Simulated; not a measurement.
Reactions of `C[O][GeH]([F])[S]C`.

Program: an electronic-structure code. Geometries: PBE0-D4/def2-TZVP. ΔE: electronic, gas phase. CBS: MP2 limit from def2 TZ/QZ plus the TZ coupled-cluster correction, frozen cores. This one scheme is used for every species. No spin–orbit coupling; open shells (•) take unrestricted orbitals. For Ge, Se outer-core shells are correlated without core-valence functions, which leaves a few kJ/mol of doubt a bond. Scalar relativity is left out up to krypton. Each species was taken in one conformer, which may not be the lowest.

(1) Order these by ΔE at CCSD(T)/CBS, lowest first. (An estimate is asked.)
A. `C[O][GeH]([F])[S]C` + `[NH2][Ge][OH]` → `C[O][Ge][NH2]` + `C[O][GeH]([F])[SH]`
B. `C[O][GeH]([F])[S]C` + `C[NH][GeH]([F])[Cl]` → `C[S][GeH]([F])[F]` + `C[NH][GeH]([Cl])[O]C`
C. `C[O][GeH]([F])[S]C` → `C[S][GeH][F]`• + `C[O]`•
D. `C[O][GeH]([F])[S]C` → `C[O][Ge][S]C` + H–F
E. `C[O][GeH]([F])[S]C` + `O[SiH2]O` → `C[O][GeH]([OH])[F]` + `CS[SiH2]O`
F. `C[O][GeH]([F])[S]C` + `C=C1C=CC=C1` → `CC=C1C=CC=C1` + `C[O][GeH]([F])[SH]`
G. `C[O][GeH]([F])[S]C` + H₂Se → `C[O][GeH]([F])[SeH]` + CH₃SH
H. `C[O][GeH]([F])[S]C` → `C[O][Ge][F]` + CH₃SH

Largest T1 diagnostic: 0.019, for `C[O]`•.

## Answers

(1) F (-24.6 kJ/mol), G (-7.9 kJ/mol), B (+7.0 kJ/mol), A (+39.2 kJ/mol), E (+49.4 kJ/mol), H (+82.3 kJ/mol), D (+110.1 kJ/mol), C (+424.2 kJ/mol).

Wall times of runs on species here: PBE0-D4/def2-TZVP vibrational analysis (15 runs), 1.2 s to 3 min each. They ran on 2 to 4 threads of various AMD EPYC, Arm Neoverse and Intel Xeon processors (where recorded), plus one NVIDIA H100 GPU for 3 of the runs. Some shared hosts and GPUs; development build.
